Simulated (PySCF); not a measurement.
Vertical excitations of a molecule C₂H₇FOSi from TDDFT-PBE/def2-SVPD (PySCF), as energy in eV (oscillator strength): 6.91 (0.008), 6.98 (0.026), 7.36 (0.027), 7.43 (0.003), 7.44 (0.014), 7.76 (0.013), 7.97 (0.015), 8.06 (0.002), 8.16 (0.001), 8.25 (0.042). Lowest triplet (TDA): 6.61 eV. Geometry optimised at B3LYP-D3(BJ)/def2-SVP. Other conformers were not sampled.

Question: Pick the molecule that these values belong to.
A. CCO[SiH2]F
B. COC[SiH2]F
C. C[Si@H](O)CF
D. OC[C@H](F)[SiH3]

Answer: A, CCO[SiH2]F
